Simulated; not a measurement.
Reactions of CH$_{8}$N$_{2}$Si, SMILES `CN[SiH2]N`.

Computed with an electronic-structure code on PBE0-D4/def2-TZVP structures; ΔE is electronic, products minus reactants. CBS: MP2 limit from def2 TZ/QZ plus the TZ coupled-cluster correction, frozen cores. This one scheme is used for every species. Functionals use def2-TZVPP. B3LYP here is the variant with VWN-RPA as its local correlation; programs differ in this. For Ga outer-core shells are correlated without core-valence functions, which leaves a few kJ/mol of doubt a bond. Scalar relativity is left out up to krypton. One conformer a species, not always the lowest.

```tsv
reaction	B3LYP-D4 (eV)	MP2/CBS(def2) (eV)	B2PLYP (eV)	PBE0-D4 (eV)	CCSD(T)/CBS(def2) (eV)
`CN[SiH2]N` + H₂ → `CN[SiH3]` + NH₃	0.44	0.52	0.41	0.41	0.45
`CN[SiH2]N` + `SS` → `N[SiH2]SS` + CH₃NH₂	-0.09	-0.13	-0.07	-0.16	-0.10
`CN[SiH2]N` + `O[SiH2]OP` → `N[SiH2]OP` + `CN[SiH2]O`	-0.06	-0.05	-0.05	-0.06	-0.05
`CN[SiH2]N` + `BNC` → `BN(C)[SiH2]N` + CH₃NH₂	0.17	0.14	0.18	0.17	0.14
`CN[SiH2]N` → `C[SiH](N)N`	-0.87	-0.97	-0.89	-0.90	-0.92
`CN[SiH2]N` + PH₃ → `N[SiH2]P` + CH₃NH₂	0.49	0.50	0.51	0.39	0.48
`CN[SiH2]N` + `CC1=CS1` → `CN[SiH3]` + `CC1=C(N)S1`	0.96	1.11	1.02	0.91	1.12
`CN[SiH2]N` + `N=C[SiH2]F` → `N[SiH2][SiH2]F` + `CNC=N`	0.46	0.62	0.53	0.33	0.60
`CN[SiH2]N` + `CCCOCC` → `CN[SiH](C)N` + `CCCOC`	-0.44	-0.44	-0.41	-0.44	-0.42
`CN[SiH2]N` + `F[SiH2][N]([SiH3])[GaH2]` → `CN[SiH](N)F` + `[SiH3][N]([SiH3])[GaH2]`	-0.16	-0.14	-0.14	-0.16	-0.15
```

Largest T1 diagnostic: 0.014, for `[SiH3][N]([SiH3])[GaH2]`.

Wall-clock times of runs on species here (2 to 18 atoms): PBE0-D4/def2-TZVPP single point (26 runs), 0.05 to 13 s each on 2 to 4 threads, plus one NVIDIA H100 GPU for 2 of the runs; PBE0-D4/def2-TZVP vibrational analysis (21 runs), 0.15 s to 3.6 min each on 2 to 4 threads. They ran on various AMD EPYC, Arm Neoverse and Intel Xeon processors (where recorded). Some hosts and some GPUs were shared, and the program was a development build.
